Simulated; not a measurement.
A set of 12 reactions (group exchange), with CCSD(T)/CBS values in kJ/mol:

```
                                                                                         reaction      ΔE
               `[CH3][Ga]([SH])[CH2]F` + `F[SiH2]S[SiH3]` → `C[SiH2]S[SiH2]F` + `F[CH2][GaH][SH]`   -12.6
                                                           `C=C[Se]CO` + BH₃ → `B[Se]C=C` + CH₃OH  -135.2
                                   `O[Si](O)(S)[TeH]` + `C/C=N/C` → `C/C=N\C[TeH]` + `O[SiH](O)S`   103.5
                                            `N/C(O)=C\O` + `[SiH3]Cl` → `O/C=C(\O)[SiH2]Cl` + NH₃   -67.9
                                                    `C=C(C)C(=O)O` + `CC` → `C=C(CC)C(=O)O` + CH₄   -11.2
                                  `N[SiH](O)[SiH2]F` + `CC(N)=O` → `NC(=O)[SiH2]F` + `C[SiH](N)O`   -33.5
`[OH][Al]([OH])[O][SiH3]` + `[CH2]1[NH][GeH2]1` → `[SiH3][GeH]1[CH2][NH]1` + `[OH][Al]([OH])[OH]`    77.3
                                          `[CH3][SbH2]` + `CC[SiH2]CS` → `SC[SiH2][SbH2]` + `CCC`   -27.7
                                                        `C#CCOCC` + `CC=O` → `C#CCC(C)=O` + `CCO`   -62.6
                            `[SiH3]NC=S` + `C[CH2][Ga]([F])[F]` → `[F][Ga]([F])[SiH3]` + `CCNC=S`    63.4
                                          `C=C[Se]CO` + `C=[N][GeH3]` → `C=C[Se][GeH3]` + `C=NCO`   -57.0
                                              `O=C[SiH2]CS` + `[SbH3]` → `SC[SiH2][SbH2]` + `C=O`   -54.4
```

Calculated with an electronic-structure code (gas phase, PBE0-D4/def2-TZVP geometries, no zero-point term in ΔE). CBS: MP2 limit from def2 TZ/QZ plus the TZ coupled-cluster correction, frozen cores. This one scheme is used for every species. Double bonds are as drawn, so ΔE can hold a change between cis and trans. Functionals use def2-TZVPP. B3LYP here is the variant with VWN-RPA as its local correlation; programs differ in this. Elements past krypton have def2 core potentials. For Ga, Ge, Sb, Se, Te outer-core shells are correlated without core-valence functions, which leaves a few kJ/mol of doubt a bond. Scalar relativity is left out up to krypton. Each species was taken in one conformer, which may not be the lowest.

Question: Give the mean, mean absolute and largest difference (level minus CCSD(T)/CBS, kJ/mol) for: PBE-D4, PBE0-D4, B3LYP-D4, ωB97X-V, ωB97M-V, PBE0, B3LYP, HF/def2-TZVPP, MP2/def2-TZVPP, SCS-MP2/def2-TZVPP, HF/def2-QZVPP, HF/CBS(def2), MP2/CBS(def2), CCSD/CBS(def2). (Best estimate.)

Answer: Computed: 
| level | mean | mean absolute | largest |
| --- | --- | --- | --- |
| PBE-D4 | -2.6 | 7.5 | -23.0 |
| PBE0-D4 | -2.0 | 7.0 | -18.4 |
| B3LYP-D4 | 1.1 | 3.8 | -10.3 |
| ωB97X-V | 2.3 | 5.4 | -10.9 |
| ωB97M-V | 1.5 | 4.4 | 9.9 |
| PBE0 | -1.4 | 7.9 | -19.3 |
| B3LYP | 2.1 | 5.4 | -12.6 |
| HF/def2-TZVPP | 6.7 | 10.1 | 36.0 |
| MP2/def2-TZVPP | 0.5 | 2.7 | 7.5 |
| SCS-MP2/def2-TZVPP | 2.8 | 4.1 | 10.5 |
| HF/def2-QZVPP | 6.9 | 10.0 | 39.2 |
| HF/CBS(def2) | 6.9 | 10.0 | 39.7 |
| MP2/CBS(def2) | -0.9 | 3.6 | 9.6 |
| CCSD/CBS(def2) | 0.9 | 1.5 | 5.4 |

The largest T1 diagnostic in the set is 0.017, for `[SiH3]NC=S` (customary mark 0.02).

CCSD(T)/CBS is a level of theory with its own doubt, and the functionals carry their triple-zeta basis error, so these figures describe this set and don't rank the functionals.

Wall-clock times of runs on species here (4 to 15 atoms): PBE-D4/def2-TZVPP single point (46 runs), 0.3 to 17 s each on 2 to 4 threads, plus one NVIDIA H100 GPU for 2 of the runs; B3LYP-D4/def2-TZVPP single point (46 runs), 0.4 to 28 s each on 2 to 4 threads, plus one NVIDIA H100 GPU for 2 of the runs; B97M-V/def2-TZVPP single point (35 runs), 1 to 75 s each on 2 to 4 threads, plus one NVIDIA H100 GPU for one of the runs; CCSD(T)/def2-QZVPP single point (10 runs), 4.6 s to 4.8 min each on 2 threads, plus one NVIDIA H100 GPU for 2 of the runs; PBE0-D4/def2-TZVP relaxation (46 runs), 0.85 s to 2.8 min each on 2 to 4 threads, plus one NVIDIA H100 GPU for 3 of the runs; PBE0-D4/def2-TZVP vibrational analysis (35 runs), 1.7 s to 8.5 min each on 2 to 4 threads, plus one NVIDIA H100 GPU for one of the runs. They ran on various AMD EPYC, Arm Neoverse and Intel Xeon processors (where recorded). Some hosts and some GPUs were shared, so the times are rough. The program was a development build.
